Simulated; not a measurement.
Gas-phase electronic energies from the program, PBE0-D4/def2-TZVP geometries. CBS: MP2 limit from def2 TZ/QZ plus the TZ coupled-cluster correction, frozen cores. This one scheme is used for every species. Functionals use def2-TZVPP. B3LYP here is the variant with VWN-RPA as its local correlation; programs differ in this. For Br outer-core shells are correlated without core-valence functions, which leaves a few kJ/mol of doubt a bond. Scalar relativity is left out up to krypton. One conformer a species, not always the lowest.

Reaction (hydrogenolysis of the Al–C bond): `[SiH3][CH2][AlH][Br]` + H₂ → `[AlH2][Br]` + `C[SiH3]`

```
             level  ΔE (kJ/mol)  difference from CCSD(T)/CBS
            PBE-D4          0.8                          1.5
         r2SCAN-D4          0.9                          1.6
           PBE0-D4         -2.4                         -1.7
          B3LYP-D4         -5.3                         -4.6
           ωB97X-V         -7.1                         -6.4
           ωB97M-V         -3.3                         -2.6
            B2PLYP         -9.8                         -9.1
               PBE         -6.3                         -5.6
            r2SCAN         -1.1                         -0.4
              PBE0         -9.0                         -8.3
             B3LYP        -16.8                        -16.1
     HF/def2-TZVPP        -32.6                        -31.9
    MP2/def2-TZVPP          3.8                          4.5
SCS-MP2/def2-TZVPP         -4.6                         -3.9
   CCSD/def2-TZVPP         -8.9                         -8.2
CCSD(T)/def2-TZVPP         -3.4                         -2.7
     HF/def2-QZVPP        -32.5                        -31.8
    MP2/def2-QZVPP          5.4                          6.1
SCS-MP2/def2-QZVPP         -3.1                         -2.4
      HF/CBS(def2)        -32.4                        -31.7
     MP2/CBS(def2)          6.5                          7.2
    CCSD/CBS(def2)         -6.3                         -5.6
       CCSD(T)/CBS         -0.7                            0
```

Largest T1 diagnostic among the species: 0.010.

In def2-TZVPP, CCSD(T) changes the Hartree–Fock value by +29.2 kJ/mol (the triples alone add +5.6 kJ/mol) and MP2 changes it by +36.3 kJ/mol. The D4 term adds +11.5 kJ/mol with B3LYP and +6.5 kJ/mol with PBE0; it sums over pairs of atoms, weighted by their polarisabilities, and B3LYP, whose exchange is more repulsive, gets the larger term.

CCSD(T)/CBS has its own doubt, a few kJ/mol and more with outer-core shells, so smaller differences from it don't rank the levels.

Wall times of runs on species here (2 to 10 atoms): PBE-D4/def2-TZVPP single point (4 runs), 0.1 to 2.8 s each on 2 to 4 threads; B3LYP-D4/def2-TZVPP single point (4 runs), 0.1 to 6 s each on 2 to 4 threads; CCSD(T)/def2-QZVPP single point (2 runs), 0.15 to 6.5 s each on 2 threads, plus one NVIDIA H100 GPU for one of the runs; PBE0-D4/def2-TZVP relaxation (4 runs), 0.15 to 44 s each on 2 to 4 threads; CCSD(T)/def2-TZVPP single point (4 runs), 0.1 s to 2.7 min each on 2 to 4 threads; MP2/def2-QZVPP single point, 24 s on 4 threads. They ran on various AMD EPYC and Arm Neoverse processors (where recorded). Some hosts and some GPUs were shared with other jobs. The program was a development build.
